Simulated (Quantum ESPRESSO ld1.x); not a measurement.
Q: The mean radii <r> (bohr) of the occupied orbitals of an atom or ion are listed with their occupations. Method: non-relativistic Kohn-Sham, LDA (Slater exchange, VWN5 correlation), spin-unpolarised, spherical densities, point nucleus; computed with ld1.x of Quantum ESPRESSO 7.5.

orbital  occ.      <r>
1s          2  0.01740
2s          2  0.07297
2p          6  0.06156
3s          2   0.1816
3p          6   0.1724
3d         10   0.1498
4s          2   0.3736
4p          6   0.3711
4d         10   0.3622
4f          5   0.3367

Name the element and its charge.

A: Z = 87, francium, charge +36: Fr36+ in [Kr] 4d10 4f5. The 1s radius gives Z: for a bare nucleus <r> = 1.5/Z, 0.01724 bohr for Z = 87, and screening makes it slightly larger (0.01740 here). The occupations add up to 51, and the charge is Z minus that.

Run time: the calculation behind this took 1.4 s of wall time on one thread (processor not recorded).
